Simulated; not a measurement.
Input (B3LYP-D3(BJ)/def2-TZVP):

Input:
```yaml
crystal:
  periodic: [false, false, false]
  atoms:
    - {symbol: As, position_ang: [-0.02262606, -0.00869688, 0.63482077]}
    - {symbol: H, position_ang: [-0.70770396, -0.95213179, -0.19604535]}
    - {symbol: H, position_ang: [-0.47218021, 1.12993495, -0.22165816]}
    - {symbol: H, position_ang: [1.23931304, -0.12161719, -0.24972033]}
basis:
  gaussian:
    orbitals: def2-TZVP
hamiltonian:
  xc: b3lyp
  dispersion: d3bj
magnetization: {spin_polarized: true, initial_magnetization: 2}
relax: {f_tol: 0.002, max_steps: 150}
```

End of the output:

```
the calculation of the forces begins
reference -60889.34962099 eV, -2237.6423262880 hartree; 19, 17 occupied and 47, 49 virtual orbitals, 495 factors
relax step  70: F+E_penalty+E_count = -60889.39584092 eV  Δ(F+E_penalty+E_count) = -1.044e-6 eV  max|allowed force component| = 5.359e-4 eV/Å  Δτ_max = 0.0031 Å  (22 SCF iters, accepted)
integrals: 0.01 GiB planned
495 factors; integrals over basis functions are off by at most 1.1e-3 eV
mean field: 0.22 GiB planned
mean field -60889.34940048 eV, -2237.6423181842 hartree, gradient 8.1e-5 eV, S^2 2.003904; 1 other end points of the search recorded, 0 dependent functions left out
the calculation of the forces begins
reference -60889.34962099 eV, -2237.6423262880 hartree; 19, 17 occupied and 47, 49 virtual orbitals, 495 factors
Total energy: -60889.39606144 eV, -2237.6440329430 hartree
Atom 0 at    -1.708404     0.268777     0.823237 Å, force    -0.000012    -0.000158    -0.000079 eV/Å
Atom 1 at    -1.651758    -1.023990    -0.002833 Å, force     0.000006     0.000145     0.000085 eV/Å
Atom 2 at     1.363564     0.442847    -0.268975 Å, force    -0.000530     0.000129     0.000224 eV/Å
Atom 3 at     2.033401     0.359855    -0.584032 Å, force     0.000536    -0.000116    -0.000230 eV/Å
Dipole moment:    -0.011107    -0.028440    -0.013366 e Å
```
